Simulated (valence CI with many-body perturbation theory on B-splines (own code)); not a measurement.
**Og86+: one-electron terms**

Level of theory: relativistic CI+MBPT: four valence electrons over a frozen Dirac-Fock core [Ar] 3d10, radial functions for each j: 11 s, 11 p, 10 d, 8 f, 5 g, 2 h, with the one-electron correlation potential Σ1 (screened to all orders), the two-electron term Σ2, the three-electron term Σ3, Breit, model QED; selected single and double excitations, second order for the rest, scaled by the run's own slope (own B-spline code, finite nucleus).

No measured spectrum was set against this ion. As an estimate, large intervals hold to a few tenths of a per cent, small ones and those within an open d or f shell to about a per cent. Among the levels kept, up to 260 cm⁻¹ of a level comes from second order outside the variational space, and about a tenth of that is noise between levels of different J, which matters for small intervals. The list stops below the first excitations out of the core. The start configuration was taken from a lighter ion of the sequence.

These are the spectroscopic orbitals of the CI (the correlating ones are not listed), shaped by the core and the other valence electrons. h is the expectation value of the core's Dirac-Fock operator, without the valence repulsion; Σ1 is computed up to l = 3 at one energy for each symmetry, that of its lowest orbital but kept below the first core excitation, so for empty shells it is not the orbital's own correlation shift; Breit and QED include the response of the core, and the two lowest orbitals of each symmetry also the frequency dependence of Breit exchange, which makes a step in that column.

```csv
Orbital,h (hartree),Σ1 (cm⁻¹),Breit (cm⁻¹),QED (cm⁻¹),⟨r⟩ (bohr)
4s1/2,-353.08,-21298,121328,78895,0.1921
5s1/2,-210.88,-7595,53172,36319,0.3234
6s1/2,-140,-3681,27494,19452,0.4897
7s1/2,-99.635,-2095,16280,11635,0.6901
8s1/2,-74.493,-1314,10437,7505,0.9250
9s1/2,-57.785,-880,7092,5119,1.194
4p1/2,-345.12,-24566,189371,22571,0.1859
5p1/2,-206.97,-8813,84228,10354,0.3192
6p1/2,-137.83,-4317,43070,5587,0.4870
7p1/2,-98.316,-2471,25661,3354,0.6891
8p1/2,-73.633,-1555,16518,2168,0.9256
9p1/2,-57.194,-1045,11256,1482,1.197
4p3/2,-295,-15409,70201,21631,0.2202
5p3/2,-183.11,-6409,33200,10500,0.3630
6p3/2,-124.64,-3348,22220,5872,0.5403
7p3/2,-90.273,-1987,13592,3611,0.7519
8p3/2,-68.373,-1281,8916,2376,0.9981
9p3/2,-53.568,-875,6164,1646,1.279
4d3/2,-283.46,-19769,68805,-553,0.2070
5d3/2,-177.49,-7929,33066,-48.2,0.3528
6d3/2,-121.5,-4097,18487,34.1,0.5328
7d3/2,-88.337,-2419,11353,42.7,0.7472
8d3/2,-67.098,-1555,7469,37.1,0.9961
4d5/2,-275,-16926,45234,2532,0.2149
5d5/2,-173.28,-6721,20836,1426,0.3625
6d5/2,-119.1,-3469,11802,857,0.5444
7d5/2,-86.849,-2050,7174,550,0.7608
8d5/2,-66.111,-1320,4691,372,1.012
4f5/2,-263.61,-18126,34741,-2417,0.1890
5f5/2,-168.12,-6018,14773,-1150,0.3401
6f5/2,-116.28,-3037,7704,-641,0.5247
7f5/2,-85.128,-1796,4601,-394,0.7437
4f7/2,-260.81,-15891,17771,-525,0.1926
5f7/2,-166.6,-5336,7630,-193,0.3443
6f7/2,-115.38,-2729,4135,-93.3,0.5297
7f7/2,-84.56,-1629,2504,-52.6,0.7494
5g7/2,-163.73,,2254,-376,0.3071
6g7/2,-113.79,,1772,-247,0.4938
7g7/2,-83.579,,1200,-165,0.7150
5g9/2,-163.01,,622,85.0,0.3094
6g9/2,-113.36,,490,25.1,0.4964
7g9/2,-83.31,,318,8.4,0.7179
6h9/2,-113.02,,,,0.4431
6h11/2,-112.75,,,,0.4449
```

Among the shells of the start configuration 4s2 4p2, Σ1 is largest in size for 4p1/2, where it is 0.032 % of h.

Lowest root of each symmetry, sizes in configuration state functions:

```tsv
J	Parity	Roots	Reference	Variational	Second order	Change by selected CI (cm⁻¹)	Change by second order (cm⁻¹)
0	even	8	41	18398	73153	-16614	-1
1	even	13	81	31999	229611	-13938	-36
2	even	19	117	31998	288691	-14308	-109
3	even	14	100	31998	294136	-19657	-153
4	even	9	85	31982	312945	-20535	-123
5	even	3	48	31998	210584	-13875	-54
0	odd	6	44	17392	68541	-12142	-3
1	odd	11	117	31998	194786	-14559	-20
2	odd	13	149	31999	262643	-13719	-84
3	odd	9	143	31992	279502	-17887	-117
4	odd	4	114	31996	254322	-22912	-46
5	odd	1	76	28340	197870	-16957	-45
6	odd	1	41	19008	148418	-17259	-23
```

The run behind this needed 67 s (wall time) on one thread of AMD EPYC 9R45 (Zen 5). The host was shared, so the time is rough.
